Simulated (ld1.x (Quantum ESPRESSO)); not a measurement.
## Pseudopotential generation for plutonium (Pu): PAW, LDA (PZ), scalar-relativistic.

Pu, PAW, made with ld1.x (Quantum ESPRESSO) 7.5 (LDA (PZ), scalar-relativistic). Core [Xe] 4f14 5d10, reference 5f5.5 6s2 6p6 6d0.5 7s2 7p0. Waves: 6s (bound): rcut 2.00, rcutus 2.55 bohr; 7s (bound): rcut 2.00, rcutus 2.55 bohr; 6p (bound): rcut 2.50, rcutus 3.50 bohr; 7p (bound, empty): rcut 2.50, rcutus 3.50 bohr; 6d (bound): rcut 3.10, rcutus 4.15 bohr; 6d channel at 2.5 Ry: rcut 3.10, rcutus 4.15 bohr; 5f (bound): rcut 0.90, rcutus 1.10 bohr; 5f channel at 0.5 Ry: rcut 0.90, rcutus 1.10 bohr. Local part: all-electron potential smoothed inside 1.20 bohr (lloc = -1). Core correction: Bessel-smoothed model core, default radius (core density twice the valence density). Augmentation charge: PSQ, radius 0.90 bohr.

All-electron outer shells of the reference configuration (LDA (PZ), scalar-relativistic, ld1.x):

```json
{"shell": "5p", "level (eV)": "-225.10", "outermost node (bohr)": "0.39", "outermost maximum (bohr)": "0.67"}
{"shell": "5d", "level (eV)": "-108.04", "outermost node (bohr)": "0.41", "outermost maximum (bohr)": "0.76"}
{"shell": "6s", "level (eV)": "-50.72", "outermost node (bohr)": "0.75", "outermost maximum (bohr)": "1.29"}
{"shell": "6p", "level (eV)": "-23.68", "outermost node (bohr)": "0.85", "outermost maximum (bohr)": "1.56"}
{"shell": "7s", "level (eV)": "-4.32", "outermost node (bohr)": "1.68", "outermost maximum (bohr)": "3.38"}
{"shell": "5f", "level (eV)": "-3.66", "outermost node (bohr)": "0.42", "outermost maximum (bohr)": "0.98"}
{"shell": "6d", "level (eV)": "-1.92", "outermost node (bohr)": "1.03", "outermost maximum (bohr)": "2.42"}
{"shell": "7p", "level (eV)": "-1.13", "outermost node (bohr)": "2.16", "outermost maximum (bohr)": "4.99"}
```

Calculated quality:

| Quantity | Value |
| --- | --- |
| Ghost test | ghost state, extra bound levels that the all-electron valence spectrum of the same l lacks: d at -0.47 eV (s, p not tested); a true bound ghost makes a file unfit for plane-wave use (spherical-Bessel basis up to 400 Ry, 20 bohr box) |
| Configuration tests | test run stopped at test 5 of 9 (negative rho) |
| Lowest eigenvalue of the overlap operator | -1.21 (p channel); it is negative, so in a basis up to 400 Ry S is not positive definite and the file is unfit for use |
| Density cutoff estimated by the generator | 651 Ry |

Note: ghost state, extra bound levels that the all-electron valence spectrum of the same l lacks: d at -0.47 eV (s, p not tested). A true bound ghost makes a file unfit for plane-wave use. Its overlap operator is not positive definite in a basis up to 400 Ry (lowest eigenvalue s -0.02, p -1.21), so the file is unfit for use: the generalised eigenproblem breaks down once the basis is large enough, and its test numbers describe a broken file.

Generation and tests took about 3.5 s on one core of a shared server CPU.
